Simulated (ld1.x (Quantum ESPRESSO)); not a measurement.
**Scattering properties, TM semilocal potential for molybdenum**

```json
{
  "Element": "molybdenum",
  "Generator": "ld1.x (Quantum ESPRESSO) 7.5",
  "Type": "norm-conserving Troullier–Martins (semilocal form)",
  "Functional": "PBEsol",
  "Relativity": "scalar-relativistic",
  "Frozen core": "[Ar] 3d10",
  "Valence charge": "14",
  "Reference configuration": "4s2 4p6 4d5 5s1 5p0",
  "Partial waves": "4s (bound): rc 1.85 bohr; 4d (bound): rc 1.65 bohr; 4p (bound): rc 1.55 bohr",
  "Local potential": "the p channel",
  "Core correction": "a·sin(br)/r model core inside 0.90 bohr"
}
```

Occupied shells without a wave of their own: 5s. They enter only through the test configuration that unscreens the potential, and ld1.x also counts them in the model core charge.

The phase is arctan(r·u′/u) with u = r·R(r), unwrapped; energies in Ry, scanned from -7 to 5 Ry. A pole is an energy at which the radial function vanishes at the test radius. The pseudo phase is shifted by a multiple of π to meet the all-electron one at the reference energy, and phase errors are pseudo minus all-electron; the curves can meet again beyond the range given. Levels narrower than the energy grid can be missing from the lists of poles.

```json
{"channel": "s", "radius (bohr)": "2.00", "reference energy (Ry)": "-4.73", "poles, all-electron": "-4.34", "poles, pseudo": "-4.35, 4.18", "unbroken range about the reference energy with phases within 0.05 rad": "below -1.8", "phase error 1 Ry above the reference energy (rad)": "-0.009"}
{"channel": "p", "radius (bohr)": "2.00", "reference energy (Ry)": "-2.83", "poles, all-electron": "-2.16", "poles, pseudo": "-2.17", "unbroken range about the reference energy with phases within 0.05 rad": "below 1.8", "phase error 1 Ry above the reference energy (rad)": "-0.002"}
{"channel": "d", "radius (bohr)": "2.00", "reference energy (Ry)": "-0.28", "poles, all-electron": "1.36", "poles, pseudo": "1.36", "unbroken range about the reference energy with phases within 0.05 rad": "the whole range", "phase error 1 Ry above the reference energy (rad)": "-0.001"}
```

The potential misses its own reference levels by up to 1.3 eV, so it is not fit for use. ld1.x takes every shell without a wave as core, so the model core holds the 5s electrons as well and exchange and correlation see them twice. This cancels in the reference configuration, but the file is broken for other ones, and its errors say nothing about a proper core correction.

Phases in the p channel:

```tsv
E (Ry)	all-electron	pseudo
-7.00	1.345	1.345
-6.74	1.338	1.337
-6.48	1.329	1.329
-6.22	1.320	1.320
-5.96	1.310	1.309
-5.70	1.297	1.296
-5.44	1.282	1.281
-5.18	1.264	1.263
-4.92	1.241	1.240
-4.66	1.212	1.210
-4.40	1.170	1.169
-4.14	1.109	1.107
-3.88	1.007	1.004
-3.62	0.804	0.799
-3.36	0.297	0.288
-3.10	-0.656	-0.663
-2.84	-1.201	-1.203
-2.58	-1.418	-1.419
-2.32	-1.527	-1.528
-2.06	-1.594	-1.595
-1.80	-1.640	-1.642
-1.54	-1.675	-1.677
-1.28	-1.705	-1.707
-1.02	-1.730	-1.734
-0.76	-1.754	-1.758
-0.50	-1.777	-1.782
-0.24	-1.800	-1.806
0.02	-1.823	-1.831
0.28	-1.849	-1.858
0.54	-1.876	-1.889
0.80	-1.907	-1.923
1.06	-1.943	-1.964
1.32	-1.985	-2.013
1.58	-2.036	-2.075
1.84	-2.099	-2.154
2.10	-2.179	-2.259
2.36	-2.286	-2.403
2.62	-2.429	-2.604
2.88	-2.625	-2.879
3.14	-2.884	-3.214
3.40	-3.195	-3.550
3.66	-3.508	-3.825
3.92	-3.773	-4.026
4.18	-3.973	-4.170
4.44	-4.120	-4.275
4.70	-4.228	-4.353
4.96	-4.310	-4.413
```

The run behind this needed 2.5 s on one thread (processor not recorded).
